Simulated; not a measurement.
Reactions of `C[SiH2][SiH2]O`.

Computed with an electronic-structure code on PBE0-D4/def2-TZVP structures; ΔE is electronic, products minus reactants. CCSD(T)/CBS is the MP2 limit (def2-TZVPP, def2-QZVPP) plus CCSD(T) − MP2 in def2-TZVPP, frozen cores. This one scheme is used for every species. Functionals use def2-TZVPP. Elements past krypton have def2 core potentials. For Ge, Te outer-core shells are correlated without core-valence functions, which leaves a few kJ/mol of doubt a bond. Scalar relativity is left out up to krypton. Each species was taken in one conformer, which may not be the lowest.

```
                                                                             reaction  ωB97X-V (kcal/mol)  CCSD(T)/CBS(def2) (kcal/mol)
                    `C[SiH2][SiH2]O` + `C[SiH](N)O` → `C[SiH](O)N[SiH2]O` + `C[SiH3]`               -21.5                         -22.0
                                `C[SiH2][SiH2]O` + GeH₄ → `O[SiH2][SiH2][GeH3]` + CH₄                -7.7                          -8.6
`C[SiH2][SiH2]O` + `O[SiH](O)[Si](F)(F)F` → `C[SiH2][SiH](O)F` + `O[SiH](O)[SiH](F)F`                 1.3                           1.7
                      `C[SiH2][SiH2]O` + `BB[SiH2]F` → `C[SiH2][SiH2][SiH2]F` + `BBO`               -12.9                         -12.8
                   `C[SiH2][SiH2]O` + `C[SiH](F)S` → `O[SiH2][SiH3]` + `C[Si](C)(F)S`                -2.3                          -2.3
                      `C[SiH2][SiH2]O` + `C=COB(O)O` → `C[SiH2]OB(O)O` + `C=C[SiH2]O`               -40.3                         -43.2
                        `C[SiH2][SiH2]O` + `CC(=N)O` → `C/N=C(\C)O` + `O[SiH2][SiH3]`                16.3                          17.2
                                   `C[SiH2][SiH2]O` + H₂Te → `C[SiH2][TeH]` + silanol               -16.0                         -17.9
                                      `C[SiH2][SiH2]O` + H₂S → `C[SiH2][SiH2]S` + H₂O                 5.0                           3.7
                            `C[SiH2][SiH2]O` + `C1=NC1` → `O[SiH2]C1=NC1` + `C[SiH3]`                -7.7                          -8.3
```

Largest T1 diagnostic: 0.014, for `BB[SiH2]F`.

Wall-clock times of runs on species here (3 to 15 atoms): PBE0-D4/def2-TZVPP single point (29 runs), 0.2 to 6 s each on 2 to 4 threads, plus one NVIDIA H100 GPU for 4 of the runs; wB97X-V/def2-TZVPP single point (29 runs), 0.45 to 16 s each on 2 to 4 threads, plus one NVIDIA H100 GPU for 4 of the runs; PBE0-D4/def2-TZVP relaxation (29 runs), 0.6 s to 1.9 min each on 2 to 4 threads, plus one NVIDIA H100 GPU for 5 of the runs; PBE0-D4/def2-TZVP vibrational analysis (22 runs), 0.8 s to 4.6 min each on 2 to 4 threads. They ran on various AMD EPYC, Arm Neoverse and Intel Xeon processors (where recorded). Some hosts and some GPUs were shared with other jobs. The program was a development build.
